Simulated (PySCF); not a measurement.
Species: C₇H₁₀N₂Si.
Cartesian coordinates in Å at the PBE0-D3(BJ)/def2-SVP level; atoms count from 1:
```xyz
20
C7H10N2Si angstrom
C      3.4613   -0.0628    0.5656
C      2.2543    0.4096    0.2370
C      1.0189   -0.3902    0.2672
N      1.1666   -1.6679    0.6422
N      0.1369   -2.4668    0.7007
C     -1.0692   -2.0131    0.3830
C     -1.3352   -0.6980   -0.0195
C     -2.7416   -0.3015   -0.3532
C     -0.2350    0.1684   -0.0810
Si    -0.3686    1.9887   -0.5876
H      3.5736   -1.1031    0.8804
H      4.3462    0.5759    0.5244
H      2.1595    1.4541   -0.0766
H     -1.8791   -2.7466    0.4556
H     -3.0978    0.5082    0.3020
H     -2.8220    0.0622   -1.3889
H     -3.4246   -1.1543   -0.2394
H     -1.7847    2.3487   -0.8773
H      0.4496    2.2445   -1.8107
H      0.1328    2.8639    0.5138
```

All values: PBE0/pcSseg-1 (PySCF, non-relativistic), on one gas-phase PBE0-D3(BJ)/def2-SVP geometry that isn't relaxed in the solvent. The solvent is an IEF-PCM continuum (cavity from Bondi-type radii × 1.2). Only the electrostatic response of the medium enters.

Gas phase at PBE0/pcSseg-1: HOMO -6.63 eV, LUMO -1.71 eV, dipole 3.69 D.

Problem. What does the continuum do to the energy, the frontier levels and the dipole at PBE0/pcSseg-1 in chloroform and dichloromethane?

Solution. 
```csv
solvent,ε,E(solvent) − E(gas) (kJ/mol),polarisation term (kJ/mol),distortion of the solute (kJ/mol),HOMO (eV),LUMO (eV),dipole (D)
chloroform,4.711,-21.67,-25.64,3.97,-6.84,-1.70,4.87
dichloromethane,8.93,-26.29,-32.23,5.94,-6.90,-1.71,5.13
```

Polarisation term: ½ Σ q·V over the induced surface charges. Distortion: the rise of the solute's own energy as its density leaves the gas-phase optimum. From chloroform to dichloromethane the lowering changes by a factor 1.21, Onsager's factor (ε − 1)/(2ε + 1) by 1.18 and ε itself by 1.9.

Problem. Which radius a makes the point-dipole formula ΔE = −[(ε − 1)/(2ε + 1)]·μ²/a³ give the value in dichloromethane, with the gas-phase dipole?

Solution. μ = 1.451 au and |ΔE| = 0.01001 Eh give a = 2.36 Å; the farthest nucleus lies 4.42 Å from the centroid of the nuclei, so such a sphere wouldn't even hold the nuclei. The formula assumes a rigid point dipole at the centre of a sphere.

Problem. Give the dipole vector in the frame of the coordinates (D, pointing from negative to positive charge), gas and dichloromethane.

Solution. Gas (-2.25, 2.71, -1.10), solvent (-3.21, 3.70, -1.52). Its length changes by +39 % and its direction by 1°.

Problem. Which ESP-fitted charges (PBE0/pcSseg-1) respond most in chloroform (means over atoms taken as equivalent)?

Solution. 
```json
{"atoms": "N5", "environment": "pyridine-type nitrogen", "gas (e)": "-0.454", "solvent (e)": "-0.518", "change": "-0.064"}
{"atoms": "C2", "environment": "alkene CH carbon", "gas (e)": "-0.635", "solvent (e)": "-0.682", "change": "-0.047"}
{"atoms": "C3", "environment": "substituted aromatic carbon", "gas (e)": "+0.688", "solvent (e)": "+0.734", "change": "+0.046"}
{"atoms": "N4", "environment": "pyridine-type nitrogen", "gas (e)": "-0.182", "solvent (e)": "-0.223", "change": "-0.041"}
{"atoms": "C6", "environment": "aromatic CH next to a ring nitrogen", "gas (e)": "+0.292", "solvent (e)": "+0.327", "change": "+0.035"}
{"atoms": "C8", "environment": "benzylic-type carbon", "gas (e)": "-0.830", "solvent (e)": "-0.859", "change": "-0.029"}
{"atoms": "H13", "environment": "vinylic hydrogen", "gas (e)": "+0.260", "solvent (e)": "+0.282", "change": "+0.022"}
{"atoms": "H15/H16/H17", "environment": "methyl hydrogen", "gas (e)": "+0.241", "solvent (e)": "+0.256", "change": "+0.015"}
```

Timing: 3 timed runs behind this (PBE0/pcSseg-1 NMR shielding; inputs of 20 atoms) needed 35 to 46 s of wall time each, on one thread of Arm Neoverse V2. The hosts were shared with other jobs, which can slow a run.
